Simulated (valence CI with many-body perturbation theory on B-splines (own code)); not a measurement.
Values are calculated unless marked as measured or tabulated.
**Energy levels of Ts102+**

Level of theory: relativistic CI+MBPT: five valence electrons over a frozen Dirac-Fock core [Ne], a basis of 11 s, 11 p, 10 d, 8 f, 5 g, 2 h functions for each j, with the one-electron correlation potential Σ1, the two-electron term Σ2, the three-electron term Σ3, Breit, model QED; selected CI, second order for the rest, scaled by the run's own slope (own B-spline code, finite nucleus).

No measured spectrum was set against this ion. As an estimate, large intervals hold to a few tenths of a per cent, small ones and those within an open d or f shell to about a per cent. Among the levels kept, up to 4300 cm⁻¹ of a level comes from second order outside the variational space, and about a tenth of that is noise between levels of different J, which matters for small intervals. The start configuration was taken from a lighter ion of the sequence.

Levels 1 to 45 of 200, with energies above the lowest level, (3s^2 3p1/2^2 3p3/2) J=3/2. "Leading %" is the weight of the configuration and term that name the level; weights of strongly mixed levels are sums over their largest components and can fall short, so below about 35 % the name and the second component can differ from the true leading terms, or belong to a minority configuration. In the jj column 3d3/2^4 stands for four electrons in 3d with j = 3/2.

| No. | Configuration | Term | J | E (eV) | Leading % | Leading jj | g |
| --- | --- | --- | --- | --- | --- | --- | --- |
| 1 | 3s2 3p3 | 2P° | 3/2 | 0.0 | 50 | 3s^2 3p1/2^2 3p3/2 (100 %) | 1.299 |
| 2 | 3s2 3p2 3d | 2D | 3/2 | 420.1 | 44 | 3s^2 3p1/2^2 3d3/2 (100 %) | 0.760 |
| 3 | 3s2 3p2 3d | 2D | 5/2 | 1108.3 | 37 | 3s^2 3p1/2^2 3d5/2 (100 %) | 1.166 |
| 4 | 3s2 3p3 | 4S° | 3/2 | 3838.7 | 55 | 3s^2 3p1/2 3p3/2^2 (100 %) | 1.434 |
| 5 | 3s2 3p3 | 2D° | 5/2 | 3854.5 | 100 | 3s^2 3p1/2 3p3/2^2 (100 %) | 1.158 |
| 6 | 3s2 3p3 | 2P° | 1/2 | 3884.8 | 100 | 3s^2 3p1/2 3p3/2^2 (100 %) | 0.605 |
| 7 | 3s 3p4 | 4P | 5/2 | 4179.7 | 64 | 3s 3p1/2^2 3p3/2^2 (95 %) | 1.412 |
| 8 | 3s 3p4 | 2P | 3/2 | 4224.2 | 31 | 3s 3p1/2^2 3p3/2^2 (57 %) | 1.122 |
| 9 | 3s 3p4 | 2S | 1/2 | 4234.7 | 52 | 3s 3p1/2^2 3p3/2^2 (79 %) | 1.794 |
| 10 | 3s2 3p2 3d | 4F | 5/2 | 4246.0 | 46 | 3s^2 3p1/2 3p3/2 3d3/2 (98 %) | 0.942 |
| 11 | 3s2 3p2 3d | 4F | 3/2 | 4256.0 | 28 | 3s^2 3p1/2 3p3/2 3d3/2 (86 %) | 0.880 |
| 12 | 3s2 3p2 3d | 4D | 1/2 | 4256.0 | 75 | 3s^2 3p1/2 3p3/2 3d3/2 (95 %) | 0.302 |
| 13 | 3s2 3p2 3d | 2G | 7/2 | 4264.5 | 59 | 3s^2 3p1/2 3p3/2 3d3/2 (100 %) | 0.973 |
| 14 | 3s2 3p2 3d | 2D | 5/2 | 4331.4 | 38 | 3s^2 3p1/2 3p3/2 3d3/2 (96 %) | 1.111 |
| 15 | 3s2 3p2 3d | 2P | 1/2 | 4356.4 | 33 | 3s^2 3p1/2 3p3/2 3d3/2 (84 %) | 1.646 |
| 16 | 3s2 3p2 3d | 2D | 3/2 | 4361.9 | 26 | 3s^2 3p1/2 3p3/2 3d3/2 (71 %) | 1.167 |
| 17 | 3s 3p3 3d | 4D° | 5/2 | 4591.9 | 29 | 3s 3p1/2^2 3p3/2 3d3/2 (98 %) | 1.201 |
| 18 | 3s 3p3 3d | 4D° | 3/2 | 4594.5 | 30 | 3s 3p1/2^2 3p3/2 3d3/2 (98 %) | 1.179 |
| 19 | 3s 3p3 3d | 4P° | 1/2 | 4601.1 | 47 | 3s 3p1/2^2 3p3/2 3d3/2 (99 %) | 2.172 |
| 20 | 3s 3p3 3d | 2F° | 7/2 | 4612.0 | 29 | 3s 3p1/2^2 3p3/2 3d3/2 (99 %) | 1.170 |
| 21 | 3s 3p3 3d | 2D° | 3/2 | 4641.5 | 21 | 3s 3p1/2^2 3p3/2 3d3/2 (84 %) | 0.995 |
| 22 | 3s2 3p 3d2 | 4G° | 5/2 | 4649.3 | 21 | 3s 3p1/2^2 3p3/2 3d3/2 (58 %) | 0.824 |
| 23 | 3s 3p3 3d | 4D° | 1/2 | 4664.7 | 38 | 3s 3p1/2^2 3p3/2 3d3/2 (84 %) | 0.532 |
| 24 | 3s2 3p 3d2 | 4G° | 5/2 | 4698.5 | 28 | 3s^2 3p1/2 3d3/2^2 (57 %) | 0.815 |
| 25 | 3s2 3p 3d2 | 2P° | 1/2 | 4780.4 | 43 | 3s^2 3p1/2 3d3/2^2 (84 %) | 0.608 |
| 26 | 3s2 3p 3d2 | 2D° | 3/2 | 4794.1 | 36 | 3s^2 3p1/2 3d3/2^2 (82 %) | 0.797 |
| 27 | 3s2 3p2 3d | 4D | 7/2 | 4911.9 | 49 | 3s^2 3p1/2 3p3/2 3d5/2 (100 %) | 1.281 |
| 28 | 3s2 3p2 3d | 2G | 9/2 | 4930.4 | 66 | 3s^2 3p1/2 3p3/2 3d5/2 (100 %) | 1.148 |
| 29 | 3s2 3p2 3d | 2P | 3/2 | 4937.1 | 49 | 3s^2 3p1/2 3p3/2 3d5/2 (100 %) | 1.291 |
| 30 | 3s2 3p2 3d | 2F | 5/2 | 4943.3 | 41 | 3s^2 3p1/2 3p3/2 3d5/2 (100 %) | 1.070 |
| 31 | 3s2 3p2 3d | 4P | 5/2 | 4967.6 | 43 | 3s^2 3p1/2 3p3/2 3d5/2 (99 %) | 1.280 |
| 32 | 3s2 3p2 3d | 2F | 7/2 | 4976.0 | 70 | 3s^2 3p1/2 3p3/2 3d5/2 (100 %) | 1.114 |
| 33 | 3s2 3p2 3d | 2D | 3/2 | 4993.5 | 59 | 3s^2 3p1/2 3p3/2 3d5/2 (100 %) | 0.914 |
| 34 | 3s2 3p2 3d | 2P | 1/2 | 4996.0 | 54 | 3s^2 3p1/2 3p3/2 3d5/2 (99 %) | 1.211 |
| 35 | 3s 3p2 3d2 | 4F | 3/2 | 5023.5 | 43 | 3s 3p1/2^2 3d3/2^2 (100 %) | 0.503 |
| 36 | 3s 3p2 3d2 | 4F | 5/2 | 5043.1 | 21 | 3s 3p1/2^2 3d3/2^2 (100 %) | 1.006 |
| 37 | 3s 3p2 3d2 | 4P | 1/2 | 5084.5 | 41 | 3s 3p1/2^2 3d3/2^2 (100 %) | 2.017 |
| 38 | 3s 3p3 3d | 4F° | 9/2 | 5249.6 | 52 | 3s 3p1/2^2 3p3/2 3d5/2 (100 %) | 1.298 |
| 39 | 3s 3p3 3d | 2D° | 5/2 | 5284.7 | 30 | 3s 3p1/2^2 3p3/2 3d5/2 (98 %) | 1.327 |
| 40 | 3s 3p3 3d | 4D° | 7/2 | 5297.7 | 36 | 3s 3p1/2^2 3p3/2 3d5/2 (97 %) | 1.260 |
| 41 | 3s 3p3 3d | 2D° | 3/2 | 5307.7 | 36 | 3s 3p1/2^2 3p3/2 3d5/2 (96 %) | 1.089 |
| 42 | 3s 3p3 3d | 2F° | 7/2 | 5320.7 | 27 | 3s 3p1/2^2 3p3/2 3d5/2 (85 %) | 1.153 |
| 43 | 3s2 3p 3d2 | 4F° | 5/2 | 5345.0 | 15 | 3s 3p1/2^2 3p3/2 3d5/2 (60 %) | 1.092 |
| 44 | 3s 3p3 3d | 2P° | 1/2 | 5347.2 | 46 | 3s 3p1/2^2 3p3/2 3d5/2 (95 %) | 0.787 |
| 45 | 3s 3p3 3d | 2P° | 3/2 | 5350.5 | 28 | 3s 3p1/2^2 3p3/2 3d5/2 (83 %) | 1.319 |

The ionisation energy to 3s2 3p2 3P_0 of the next ion comes out as 17837 eV. All 200 levels together are meant to be complete up to 9511.5 eV.

The run behind this took 3.9 min of wall time on one thread of Intel Xeon Platinum 8259CL (Skylake/Cascade Lake). The host was shared, so the time is rough.
